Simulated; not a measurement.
Calculated with an electronic-structure code (gas phase, PBE0-D4/def2-TZVP geometries, no zero-point term in ΔE). CCSD(T)/CBS adds triple-zeta CCSD(T) − MP2 to the extrapolated MP2 energy (def2 sets, frozen cores). This one scheme is used for every species. DFT in def2-TZVPP. B3LYP here is the variant with VWN-RPA as its local correlation; programs differ in this. One conformer a species, not always the lowest.

`CSS[SiH2][SiH3]` + `CO[SiH2]S` → `[SiH3][SiH2]O[SiH2]S` + `CSSC`  (formal exchange of groups at the Si–S bond)

| level | ΔE (eV) |
| --- | --- |
| r2SCAN | -1.02 |
| B3LYP | -1.03 |
| SCS-MP2/def2-TZVPP | -1.07 |
| CCSD/def2-TZVPP | -1.05 |

(1) What does CCSD(T)/CBS give? (Best estimate.)

Largest T1 diagnostic among the species: 0.013.

Results:

(1) The program gave: -1.04 eV. The listed levels differ from it by 0.02, 0.01, -0.03, -0.01 eV.

In def2-TZVPP, CCSD(T) changes the Hartree–Fock value by +0.09 eV (the triples alone add +0.02 eV) and MP2 changes it by +0.06 eV. From PBE to PBE0 (25 % exact exchange), in def2-TZVPP and without D4, ΔE moves by −0.04 eV.

CCSD(T)/CBS has its own doubt, a few kJ/mol and more with outer-core shells, so smaller differences from it don't rank the levels.

Wall times of runs on species here: CCSD(T)/def2-TZVPP single point (4 runs), 2 s to 16 min each. They ran on 2 to 4 threads of AMD EPYC 7R13 or Arm Neoverse V1 (where recorded), plus one NVIDIA H100 GPU for one of the runs. Some shared hosts and GPUs; development build.
